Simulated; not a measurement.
Values are calculated unless marked as measured or tabulated.
Problem. All-electron atom: Cn in [Rn] 5f14 6d9 7s2 6f1 (a chosen configuration; the ground configuration is not known). Code: a radial shooting solver on a logarithmic mesh with Libxc functionals. Model: Dirac Kohn-Sham, PBE, spin-unpolarised, spherical densities, finite nucleus; open shells fill j = l - 1/2 first; Fermi nuclear charge, rms radius 6.07 fm (estimated from 0.836 A^(1/3) + 0.57 fm). Some entries of the table are withheld. Estimate them.

orbital  occ.  eigenvalue (eV)  r(max) (bohr)
1s1/2       2        -191344.2       0.005281
2s1/2       2        -38872.12        0.03464
2p1/2       2        -37911.71        0.02255
2p3/2       4        -27071.13        0.03458
3s1/2       2        -10411.11        0.09979
3p1/2       2        -9930.692        0.09065
3p3/2       4        -7311.440         0.1139
3d3/2       4        -6547.452            (1)
3d5/2       6        -6099.786            (2)
4s1/2       2        -2972.211         0.2211
4p1/2       2        -2735.155            (3)
4p3/2       4        -1989.627            (4)
4d3/2       4        -1618.388         0.2438
4d5/2       6        -1497.942         0.2547
4f5/2       6        -1010.754            (5)
4f7/2       8        -975.3465            (6)
5s1/2       2        -771.9707         0.4407
5p1/2       2        -665.7482         0.4444
5p3/2       4        -452.7982         0.5245
5d3/2       4        -297.4508         0.5421
5d5/2       6        -267.3005         0.5647
6s1/2       2        -143.8042         0.8749
6p1/2       2              (7)         0.9183
5f5/2       6         -84.5188         0.6081
5f7/2       8         -78.2020         0.6206
6p3/2       4              (8)          1.113
6d3/2       4         -18.8040            (9)
7s1/2       2         -16.6899          2.024
6d5/2       5         -15.4085           (10)
7p1/2       0          -8.9969          2.373
7p3/2       0          -5.2686          3.138
7d3/2       0             (11)          8.491
7d5/2       0             (12)          8.966
6f5/2       1          -0.4342          16.62
6f7/2       0          -0.4342          16.62

Solution. 
(1) 3d3/2 r(max) (bohr): 0.08610
(2) 3d5/2 r(max) (bohr): 0.09178
(3) 4p1/2 r(max) (bohr): 0.2152
(4) 4p3/2 r(max) (bohr): 0.2578
(5) 4f5/2 r(max) (bohr): 0.2082
(6) 4f7/2 r(max) (bohr): 0.2128
(7) 6p1/2 eigenvalue (eV): -105.6382
(8) 6p3/2 eigenvalue (eV): -61.6734
(9) 6d3/2 r(max) (bohr): 1.338
(10) 6d5/2 r(max) (bohr): 1.421
(11) 7d3/2 eigenvalue (eV): -1.1091
(12) 7d5/2 eigenvalue (eV): -1.0665

Cost: the calculation behind this took 0.3 s on one thread (processor not recorded).
